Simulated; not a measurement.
Ts I, 117 electrons, occupied as [Rn] 5f14 6d10 7s2 7p5 (a chosen configuration; the ground configuration is not known).

Calculated with a radial shooting solver on a logarithmic mesh with Libxc functionals: scalar-relativistic Kohn-Sham, SCAN, spin-unpolarised, spherical densities, finite nucleus; meta-GGA in the generalised Kohn-Sham scheme; Fermi nuclear charge, rms radius 6.13 fm (estimated from 0.836 A^(1/3) + 0.57 fm).

Energy parts (Ry):
part                        energy
total                 -105793.3681
kinetic                146232.0235
electron-nucleus      -287471.1781
Hartree                 36933.3624
exchange-correlation    -1487.5758

Orbitals (lengths in bohr, moments of r in powers of bohr; r(90%) holds 90 % of the orbital's charge):
| orbital | occ. | eigenvalue (Ry) | r(90%) |
|---|---|---|---|
| 1s | 2 | -15984.46 | 0.0173 |
| 2s | 2 | -3334.511 | 0.0600 |
| 2p | 6 | -2416.760 | 0.0647 |
| 3s | 2 | -905.8006 | 0.147 |
| 3p | 6 | -662.1478 | 0.166 |
| 3d | 10 | -527.8194 | 0.159 |
| 4s | 2 | -266.2528 | 0.303 |
| 4p | 6 | -187.5494 | 0.348 |
| 4d | 10 | -136.3490 | 0.367 |
| 4f | 14 | -90.73745 | 0.358 |
| 5s | 2 | -72.94415 | 0.582 |
| 5p | 6 | -46.56121 | 0.684 |
| 5d | 10 | -27.51717 | 0.779 |
| 5f | 14 | -10.36150 | 0.930 |
| 6s | 2 | -15.08944 | 1.15 |
| 6p | 6 | -7.60570 | 1.45 |
| 6d | 10 | -2.32308 | 1.97 |
| 7s | 2 | -1.80478 | 2.70 |
| 7p | 5 | -0.46850 | 4.23 |

The highest occupied level is 7p at -6.374 eV. Summed over all electrons, <r^2> = 97.37 bohr^2, which gives a Langevin (diamagnetic) susceptibility term of -77.1 x 10^-6 cm^3/mol. The electron density at the nucleus is 6.515e+07 e/bohr^3 (large components only). The density falls to 0.001 e/bohr^3 at r = 4.85 bohr.

Cost: the calculation behind this needed 5.9 s on one thread (processor not recorded).
